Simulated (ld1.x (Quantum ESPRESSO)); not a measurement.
PBE PAW dataset for Po, scalar-relativistic all-electron reference.

ld1.x (Quantum ESPRESSO) 7.5 input, shortened:

```
&input
   title='Po', zed=84., rel=1, dft='PBE', iswitch=3,
   config='[Xe] 4f14 5d10 6s2 6p4'
 /
 &inputp
   pseudotype=3, lpaw=.true., tm=.true., lloc=-2, rcloc=1.25,
   nlcc=.true., rcore=0.65,
   which_augfun='BESSEL', rmatch_augfun=1.00
 /
6
6S  1  0   2.00   0.00  1.15  1.40  0.0
6S  1  0   0.00   1.05  1.15  1.40  0.0
6P  2  1   4.00   0.00  1.55  1.95  0.0
6P  2  1   0.00   1.40  1.55  1.95  0.0
5D  3  2  10.00   0.00  1.50  1.95  0.0
5D  3  2   0.00  -1.25  1.50  1.95  0.0
 &test
   configts(1)='5d10 6s2 6p4'
 /
```

All-electron outer shells of the reference configuration (PBE, scalar-relativistic, ld1.x):

```
shell  level (eV)  outermost node (bohr)  outermost maximum (bohr)
   5s     -171.91                   0.43                      0.76
   5p     -106.19                   0.47                      0.83
   5d      -33.23                   0.50                      0.99
   6s      -16.91                   0.96                      1.79
   6p       -5.62                   1.11                      2.30
```

(1) Does this generation succeed?

Answers

(1) No. ld1.x (Quantum ESPRESSO) 7.5 stopped with "new_paw_hamiltonian: negative rho": the pseudo-density turned negative during the self-consistent test, most likely because a state had been found with a wrong node count and its wave set to zero before. Before that it printed "Warning: n=1, l=0 expected 0 nodes, found 1".

Cost: the run behind this lasted 1.7 s of wall time on one thread (processor not recorded).
